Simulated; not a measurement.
Values are calculated unless marked as measured or tabulated.
Q: All-electron atom: Mc in [Rn] 5f14 6d8 7s2 7p5 (a chosen configuration; the ground configuration is not known). Code: a radial shooting solver on a logarithmic mesh with Libxc functionals. Model: Dirac Kohn-Sham, SOGGA, spin-unpolarised, spherical densities, point nucleus; open shells are shared between the two j in proportion to 2j + 1. Some entries of the table are withheld. Estimate them.

orbital,occ.,eigenvalue (Ry),<r> (bohr)
1s1/2,2,-15298.22,0.009185
2s1/2,2,-3154.014,0.03776
2p1/2,2,-3054.090,0.02918
2p3/2,4,-2116.791,0.04326
3s1/2,2,-850.2402,(1)
3p1/2,2,(2),0.09339
3p3/2,4,(3),0.1185
3d3/2,4,(4),0.1008
3d5/2,6,(5),0.1075
4s1/2,2,-246.8349,0.2169
4p1/2,2,-226.5133,0.2130
4p3/2,4,-160.9453,0.2585
4d3/2,4,-132.2717,0.2495
4d5/2,6,-122.1309,0.2612
4f5/2,6,-84.56988,0.2402
4f7/2,8,-81.55977,0.2456
5s1/2,2,-66.55027,0.4275
5p1/2,2,-57.56958,0.4346
5p3/2,4,-38.40280,0.5225
5d3/2,4,-26.18776,0.5490
5d5/2,6,-23.56024,0.5742
6s1/2,2,-13.63677,0.8575
6p1/2,2,-10.31977,0.9101
5f5/2,6,-9.01802,0.6497
5f7/2,8,-8.43429,0.6649
6p3/2,4,-5.99049,1.127
6d3/2,3.2,-2.24541,(6)
6d5/2,4.8,-1.85367,(7)
7s1/2,2,-1.65089,1.963
7p1/2,1.66667,-0.84634,2.318
7p3/2,3.33333,-0.34449,3.211

A: 
(1) 3s1/2 <r> (bohr): 0.1009
(2) 3p1/2 eigenvalue (Ry): -806.8340
(3) 3p3/2 eigenvalue (Ry): -578.8194
(4) 3d3/2 eigenvalue (Ry): -520.2204
(5) 3d5/2 eigenvalue (Ry): -483.0842
(6) 6d3/2 <r> (bohr): 1.378
(7) 6d5/2 <r> (bohr): 1.466

Run time: the calculation behind this took 0.35 s of wall time on one thread of Arm Neoverse N1. The host was shared with other jobs.
